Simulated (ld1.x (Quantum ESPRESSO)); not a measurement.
Pseudopotential generation for Th: RRKJ, PBE, scalar-relativistic.

```json
{
  "Element": "thorium (Th)",
  "Generator": "ld1.x (Quantum ESPRESSO) 7.5",
  "Type": "norm-conserving RRKJ (Kleinman–Bylander form)",
  "Functional": "PBE",
  "Relativity": "scalar-relativistic",
  "Frozen core": "[Xe] 4f14 5d10 6s2",
  "Valence charge": "10",
  "Reference configuration": "5f1 6p6 6d1 7s2 7p0",
  "Partial waves": "6p (bound): rc 2.55 bohr; 6d (bound): rc 3.75 bohr; 5f (bound): rc 1.70 bohr; 7s (bound): rc 2.65 bohr",
  "Local potential": "the s channel",
  "Core correction": "a·sin(br)/r model core inside 1.40 bohr",
  "rho0": "0.01"
}
```

All-electron outer shells of the reference configuration (PBE, scalar-relativistic, ld1.x):

```csv
shell,level (eV),outermost node (bohr),outermost maximum (bohr)
5d,-86.93,0.44,0.84
6s,-43.33,0.82,1.42
6p,-21.42,0.93,1.69
7s,-4.08,1.84,3.62
6d,-2.37,1.13,2.55
5f,-1.26,0.46,1.18
7p,-1.18,2.33,5.08
```

Q: Estimate the cutoffs (Ry, on a coarse ladder) from which the occupation-weighted sum of valence levels, in a spherical-Bessel basis at the reference potential, stays within 10 and 1 mRy of its value at 400 Ry.

A: 60 Ry and 70 Ry.

Q: Does the potential have ghost states?

A: No extra level below or beside the all-electron valence levels (p, d, f, s tested). The logarithmic derivative shows an extra or strongly shifted pseudo pole above the reference energy (s near 0.10 Ry).

Q: Which valence shell sets the plane-wave cutoff?

A: 5f: its level needs 70 Ry to come within 1 mRy, against 30 Ry for 7s.

Q: Tests: 5f0 6p6 6d2 7s2 7p0; 5f0 6p6 6d2 7s1 7p0; 5f0 6p6 6d2 7s0 7p0; 5f0 6p6 6d2 7s0 7p1; 5f0 6p6 6d1 7s0 7p0; 5f0 6p6 6d2.5 7s1.5 7p0; 5f1 6p6 6d1 7s1 7p0. Which has the largest error in its energy relative to the reference configuration, and how large is it?

A: 5f0 6p6 6d2 7s0 7p1, with -588 meV (all-electron minus pseudo) on +10.72 eV.

Timing: the calculation behind this took 2 s of wall time on one thread (processor not recorded).
